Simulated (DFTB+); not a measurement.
DFTB+ input (SCC-DFTB): The folder sk holds the Slater-Koster set scc that CP2K ships.

```
Geometry = xyzFormat {
7

C      1.04026750    -0.37593961    -0.01423724
N     -0.11684659     0.48974460     0.19151581
C     -1.24598269    -0.02303043    -0.18381086
H      1.77800493     0.11733555    -0.66719488
H      1.55320242    -0.56566915     0.94223077
H      0.76036857    -1.34627438    -0.46512181
H     -2.03935871     0.76021600     0.03776388
}
Driver = GeometryOptimization {
  Optimizer = Rational {}
  MaxSteps = 500
  OutputPrefix = "geo_end"
  Convergence { GradElem = 1e-5 }
}
Hamiltonian = DFTB {
  SCC = Yes
  SCCTolerance = 1e-8
  MaxSCCIterations = 300
  Charge = -1
  SlaterKosterFiles = Type2FileNames {
    Prefix = "sk/"
    Separator = ""
    Suffix = ".spl"
    LowerCaseTypeName = Yes
  }
  MaxAngularMomentum {
    C = "p"
    H = "s"
    N = "p"
  }
  Filling = Fermi { Temperature [K] = 0 }
}
ParserOptions { ParserVersion = 14 }
```

Output:

```
|===============================================================================
|
|  DFTB+ development version
|
|  Copyright (C) 2006 - 2025  DFTB+ developers group
|
|===============================================================================
|
|  When publishing results obtained with DFTB+, please cite the following
|  reference:
|
|    Recent Developments in DFTB+, a Software Package for Efficient Atomistic
|    Quantum Mechanical Simulations, J. Phys. Chem. A 129, 5373−5390 (2025).
|    [https://doi.org/10.1021/acs.jpca.5c01146]
|
|  You should also cite additional publications crediting the parametrization
|  data you use. Please consult the documentation of the SK-files for the
|  references.
|
|===============================================================================

Reading input file 'dftb_in.hsd'
Parser version: 14

--------------------------------------------------------------------------------
Reading SK-files:
./sk/cc.spl
./sk/cn.spl
./sk/ch.spl
./sk/nn.spl
./sk/nh.spl
./sk/hh.spl
Done.

Processed input in HSD format written to 'dftb_pin.hsd'

Starting initialization...
--------------------------------------------------------------------------------
WARNING!
-> Dipole printed for a charged system : origin dependent quantity
Mode:                        Geometry optimisation relaxation
Self consistent charges:     Yes
SCC-tolerance:                 0.100000E-07
Max. scc iterations:                    300
Shell resolved Hubbard:      No
Spin polarisation:           No
Nr. of up electrons:             9.000000
Nr. of down electrons:           9.000000
Periodic boundaries:         No
Electronic solver:           Relatively robust
Mixer:                       Broyden mixer
Mixing parameter:                  0.200000
Nr. of chrg. vec. in memory:            300
Max. SCC-cycles:                        300
Max. nr. of geometry steps:             500
Electronic temperature:              0.100000E-07 H      0.272114E-06 eV
Initial charges:             Set automatically (system chrg:  -0.100E+01)
Included shells:             C:  s, p
                             N:  s, p
                             H:  s
[...]

>> Charges saved for restart in charges.bin

total energy  -7.2048212E+00 H       energy change -2.0984281E-10 H
gradient norm  1.4169523E-05 H/a0    max. gradient  9.7063689E-06 H/a0
step length    1.4592078E-05 a0      max. step      1.0040957E-05 a0

Geometry converged

 Fermi distribution function

Geometry optimization step: 47

********************************************************************************
 iSCC Total electronic   Diff electronic      SCC error
    4   -0.73964554E+01   -0.35527137E-13    0.93786758E-08
********************************************************************************

 Total charge:    -1.00000000

 Atomic gross charges (e)
 Atom           Charge
    1       0.00867575
    2      -0.29923432
    3      -0.50043139
    4      -0.03932739
    5      -0.03932889
    6      -0.02062418
    7      -0.10972958

Nr. of electrons (up):     18.00000000
Atom populations (up)
 Atom       Population
    1       3.99132425
    2       5.29923432
    3       4.50043139
    4       1.03932739
    5       1.03932889
    6       1.02062418
    7       1.10972958

l-shell populations (up)
 Atom Sh.   l       Population
    1   1   0       1.22115859
    1   2   1       2.77016566
    2   1   0       1.50283569
    2   2   1       3.79639863
    3   1   0       1.55540835
    3   2   1       2.94502304
    4   1   0       1.03932739
    5   1   0       1.03932889
    6   1   0       1.02062418
    7   1   0       1.10972958

Orbital populations (up)
 Atom Sh.   l   m       Population  Label
    1   1   0   0       1.22115859  s
    1   2   1  -1       0.91518769  p_y
    1   2   1   0       0.90421056  p_z
    1   2   1   1       0.95076742  p_x
    2   1   0   0       1.50283569  s
    2   2   1  -1       1.49218214  p_y
    2   2   1   0       1.30504474  p_z
    2   2   1   1       0.99917175  p_x
    3   1   0   0       1.55540835  s
    3   2   1  -1       1.22494276  p_y
    3   2   1   0       0.83596790  p_z
    3   2   1   1       0.88411238  p_x
    4   1   0   0       1.03932739  s
    5   1   0   0       1.03932889  s
    6   1   0   0       1.02062418  s
    7   1   0   0       1.10972958  s

Fermi level:                         0.2029321406 H            5.5221 eV
Band energy:                        -2.0771196211 H          -56.5213 eV
TS:                                  0.0000000000 H            0.0000 eV
Band free energy (E-TS):            -2.0771196211 H          -56.5213 eV
Extrapolated E(0K):                 -2.0771196211 H          -56.5213 eV
Input / Output electrons (q):     18.0000000000     18.0000000000

Energy H0:                          -7.5656941425 H         -205.8730 eV
Energy SCC:                          0.1692387158 H            4.6052 eV
Total Electronic energy:            -7.3964554267 H         -201.2678 eV
Repulsive energy:                    0.1916342563 H            5.2146 eV
Total energy:                       -7.2048211704 H         -196.0532 eV
Extrapolated to 0:                  -7.2048211704 H         -196.0532 eV
Total Mermin free energy:           -7.2048211704 H         -196.0532 eV
Force related energy:               -7.2048211704 H         -196.0532 eV

Non-constrained calculation

SCC converged

Full geometry written in geo_end.{xyz|gen}

Warning: dipole moment is not defined absolutely!
Dipole moment:    1.44900360   -0.32219383    0.06559434 au
Dipole moment:    3.68300007   -0.81893510    0.16672420 Debye

Geometry converged
```

The dipole moment of an ion depends on the origin.
